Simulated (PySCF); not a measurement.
How do the members of this family differ from one of them?

PySCF, CAM-B3LYP/def2-SVPD, density fitting, gas phase; each molecule at its own GFN2-xTB geometry, one conformer. Singlet excitations by full TDDFT with frozen cores and triplets by Tamm–Dancoff TDDFT. 

Torsions of the conformers computed, which needn't be the lowest (atom-mapped SMILES):
- `[CH3:1][S:2][C:3]([F:4])([F:5])[F:6]`: C1–S2–C3–F4 60°
- `[CH3:1][O:2][CH:3]([F:4])[F:5]`: C1–O2–C3–F4 72°
- `[CH3:1][S:2](=[O:3])(=[O:4])[C:5]([F:6])([F:7])[F:8]`: C1–S2–C5–F6 180°
- `[CH3:1][O:2][C:3]([F:4])([F:5])[F:6]`: C1–O2–C3–F4 60°

The conformers of `CN1CCCC1` aren't listed.

Reference: `CCF` (C2H5F), with HOMO energy -10.96 eV, LUMO energy 1.41 eV, lowest singlet excitation 9.03 eV, lowest triplet excitation 8.75 eV and mean polarisability 28.3 au.

Changes against it:

| molecule | Δ HOMO energy (eV) | Δ LUMO energy (eV) | Δ lowest singlet excitation (eV) | Δ lowest triplet excitation (eV) | Δ mean polarisability (au) |
| --- | --- | --- | --- | --- | --- |
| COC(F)F | +0.35 | -0.20 | -0.43 | -0.37 | +5.3 |
| CS(=O)(=O)C(F)(F)F | +0.20 | -0.69 | -1.03 | -1.49 | +26.6 |
| Cc1ccncc1 | +2.24 | -0.97 | -3.86 | -4.44 | +45.1 |
| CCCl (chloroethane) | +1.13 | -0.13 | -1.62 | -2.02 | +12.6 |
| COC(F)(F)F | -0.32 | -0.24 | +0.20 | +0.28 | +5.2 |
| CC(Cl)Cl | +0.89 | -0.52 | -1.94 | -2.40 | +25.8 |
| CN1CCCC1 | +3.42 | +0.04 | -2.96 | -2.90 | +38.9 |

Rows whose labels were lost:

```
row  Δ HOMO energy (eV)  Δ LUMO energy (eV)  Δ lowest singlet excitation (eV)  Δ lowest triplet excitation (eV)  Δ mean polarisability (au)
  P               +1.99               -0.74                             -3.48                             -3.76                       +20.5
  Q               +1.62               +0.20                             -1.16                             -1.05                       +18.7
  R               +2.75               -0.07                             -4.04                             -4.54                       +18.1
```

Q: Which row belongs to which of `CSC(F)(F)F`, `C/C=N\C` and `CC1CC1`?

A: P = `CSC(F)(F)F`, Q = `CC1CC1` and R = `C/C=N\C`. P and Q are told apart most clearly by the lowest triplet excitation (-3.76 against -1.05 eV); P and R are told apart most clearly by the lowest triplet excitation (-3.76 against -4.54 eV); Q and R are told apart most clearly by the lowest triplet excitation (-1.05 against -4.54 eV).

Q: Fit a straight line for the change of the lowest singlet excitation against that of the lowest triplet excitation over the labelled rows, and test it on P, Q and R.

A: Over the 7 labelled rows the slope is 0.883 eV/eV, the intercept +0.02 eV, r = 0.99 and the standard error 0.25 eV. P: predicted -3.30, computed -3.48 eV; Q: predicted -0.91, computed -1.16 eV; R: predicted -3.99, computed -4.04 eV. The mean miss is 0.16 eV, against 1.6 eV for guessing the labelled rows' mean: the line carries over to these rows.

Time and hardware: 11 timed runs behind this (TDDFT CAM-B3LYP/def2-SVPD; inputs of 8 to 17 atoms) took 5.3 to 58 s of wall time each (median 12 s), on one thread (processor not recorded).
